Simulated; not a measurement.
System: tetramethylurea, C₅H₁₂N₂O, charge 0, multiplicity 1. SMILES: N(C)(C)C(N(C)C)=O
Geometry: optimised at B3LYP-D3(BJ)/def2-TZVP.

Quantity: vertical triplet-singlet gap (E(triplet) - E(singlet); each state is the SCF solution reached for its spin; the UHF <S^2> is 2.22 for the triplet (pure: 2.00); for the triplet the Hartree-Fock reference is unstable and T1 is 0.037), in kcal/mol. Cores are frozen in MP2, double hybrids, RPA and coupled cluster. Open shells: UHF or UKS. Spin-orbit coupling is left out. No relativistic terms. 

```
level                 program  vertical triplet-singlet gap (kcal/mol)
--------------------  -------  ---------------------------------------
HF/aug-cc-pVTZ        unnamed                                    115.3
r2SCAN/def2-TZVPD     unnamed                                    117.9
B3LYP/def2-TZVPD      unnamed                                    121.2
PBE0/def2-TZVPD       unnamed                                    122.0
CAM-B3LYP/def2-TZVPD  unnamed                                        ?
RI-MP2/aug-cc-pVTZ    unnamed                                        ?
```

Some entries are withheld; supply them.


- CAM-B3LYP/def2-TZVPD, vertical triplet-singlet gap (kcal/mol): 125.9
- RI-MP2/aug-cc-pVTZ, vertical triplet-singlet gap (kcal/mol): 150.3
